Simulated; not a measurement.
A set of 12 reactions (redistribution), with CCSD(T)/CBS values in kJ/mol:

```
                                                                                                         reaction      ΔE
                                               `[CH3][In]([Cl])[I]` + `CB(O)F` → `[CH3][In]([OH])[Cl]` + `CB(F)I`   200.5
`CC(C)[NH][In]([Cl])[Cl]` + `[CH3][Ge]([CH3])([F])[Cl]` → `[F][In]([Cl])[Cl]` + `CC(C)[NH][Ge]([CH3])([CH3])[Cl]`    25.0
                                  `[F][Sn]([F])([F])[Cl]` + `OC[SiH2]Br` → `[F][Sn]([F])([Cl])[Br]` + `OC[SiH2]F`   -89.8
                                                         `CCO[SiH](C)F` + `C=NB(F)F` → `CCO[Si](C)(F)F` + `C=NBF`   -35.4
                            `O[SiH2]N[SiH2]Cl` + `[SiH3]C[SiH2][SeH]` → `O[SiH2][SiH2][SeH]` + `[SiH3]CN[SiH2]Cl`   179.9
                                   `O=C=[N][Ge]([F])([F])[F]` + `OB(F)F` → `[OH][Ge]([F])([F])[F]` + `O=C=NB(F)F`    37.3
                            `O[SiH2]/C=C/[SeH]` + `NC([SiH3])[SiH2]O` → `NC([SiH3])[SeH]` + `O[SiH2]/C=C\[SiH2]O`     1.8
                                                                    `CB(O)Br` + `BB(C)OC` → `COB(C)Br` + `BB(C)O`     2.2
                                      `[SnH3][SnH3]` + `F[CH]1[O][GeH2]1` → `[F][SnH3]` + `[SnH3][CH]1[O][GeH2]1`   -27.5
                                `C=[N][AlH][SiH3]` + `C[CH2][AlH][CH3]` → `C=[N][AlH][CH2]C` + `[CH3][AlH][SiH3]`     4.6
                                                `C[B](C)[AlH2]` + `[OH][SnH2][F]` → `CB(C)F` + `[OH][SnH2][AlH2]`  -166.0
                                                    `B1C=NC1` + `B[CH2][SnH2][F]` → `BB1C=NC1` + `[CH3][SnH2][F]`    37.5
```

Gas-phase electronic energies from the program, PBE0-D4/def2-TZVP geometries. CCSD(T)/CBS is the MP2 limit (def2-TZVPP, def2-QZVPP) plus CCSD(T) − MP2 in def2-TZVPP, frozen cores. This one scheme is used for every species. Double bonds are as drawn, so ΔE can hold a change between cis and trans. Functionals use def2-TZVPP. B3LYP here is the variant with VWN-RPA as its local correlation; programs differ in this. def2 core potentials past Kr. For Br, Ge, I, In, Se, Sn outer-core shells are correlated without core-valence functions, which leaves a few kJ/mol of doubt a bond. Scalar relativity is left out up to krypton. Each species was taken in one conformer, which may not be the lowest. Close contacts that the SMILES don't draw, and that count in the energies: N···B 1.89 Å in `B1C=NC1`; N···B 1.93 Å in `BB1C=NC1`.

(1) Give the mean, mean absolute and largest difference (level minus CCSD(T)/CBS, kJ/mol) for: r2SCAN-D4, PBE0-D4, B3LYP-D4, ωB97X-V, ωB97M-V, B2PLYP, PBE, B3LYP, SCS-MP2/def2-TZVPP, CCSD/def2-TZVPP, MP2/def2-QZVPP, HF/CBS(def2), MP2/CBS(def2), CCSD/CBS(def2). (An estimate is asked.)

The largest T1 diagnostic in the set is 0.016, for `O=C=NB(F)F` (customary mark 0.02).

CCSD(T)/CBS is a level of theory with its own doubt, and the functionals carry their triple-zeta basis error, so these figures describe this set and don't rank the functionals.

Answers

(1) The calculation gave: 
```json
{"level": "r2SCAN-D4", "mean": "0.8", "mean absolute": "4.3", "largest": "18.4"}
{"level": "PBE0-D4", "mean": "0.7", "mean absolute": "6.4", "largest": "25.0"}
{"level": "B3LYP-D4", "mean": "-1.1", "mean absolute": "4.7", "largest": "15.9"}
{"level": "ωB97X-V", "mean": "0.1", "mean absolute": "3.8", "largest": "9.7"}
{"level": "ωB97M-V", "mean": "1.4", "mean absolute": "2.9", "largest": "13.6"}
{"level": "B2PLYP", "mean": "0.0", "mean absolute": "3.2", "largest": "9.0"}
{"level": "PBE", "mean": "-0.5", "mean absolute": "8.7", "largest": "-31.6"}
{"level": "B3LYP", "mean": "-0.4", "mean absolute": "6.1", "largest": "19.8"}
{"level": "SCS-MP2/def2-TZVPP", "mean": "0.4", "mean absolute": "2.4", "largest": "6.8"}
{"level": "CCSD/def2-TZVPP", "mean": "0.7", "mean absolute": "3.0", "largest": "-7.7"}
{"level": "MP2/def2-QZVPP", "mean": "0.8", "mean absolute": "3.2", "largest": "12.4"}
{"level": "HF/CBS(def2)", "mean": "2.8", "mean absolute": "8.7", "largest": "33.2"}
{"level": "MP2/CBS(def2)", "mean": "0.6", "mean absolute": "3.3", "largest": "12.4"}
{"level": "CCSD/CBS(def2)", "mean": "0.3", "mean absolute": "1.6", "largest": "5.7"}
```

Wall-clock times of runs on species here (4 to 22 atoms): PBE0-D4/def2-TZVPP single point (48 runs), 0.75 to 51 s each on 2 to 6 threads, plus one NVIDIA H100 GPU for 5 of the runs; B3LYP-D4/def2-TZVPP single point (48 runs), 1.1 to 33 s each on 2 to 6 threads, plus one NVIDIA H100 GPU for 5 of the runs; wB97X-V/def2-TZVPP single point (48 runs), 1.9 to 30 s each on 2 to 6 threads, plus one NVIDIA H100 GPU for 5 of the runs; MP2/def2-QZVPP single point (46 runs), 3.5 to 53 s each on 2 to 6 threads, plus one NVIDIA H100 GPU for 6 of the runs; CCSD(T)/def2-QZVPP single point (2 runs), 12 to 68 s each on 2 to 4 threads, plus one NVIDIA H100 GPU for one of the runs; PBE0-D4/def2-TZVP vibrational analysis (34 runs), 20 s to 5.1 min each on 2 to 4 threads, plus one NVIDIA H100 GPU for one of the runs. They ran on various AMD EPYC, Arm Neoverse and Intel Xeon processors (where recorded). Some hosts and some GPUs were shared, so the times are rough. The program was a development build.
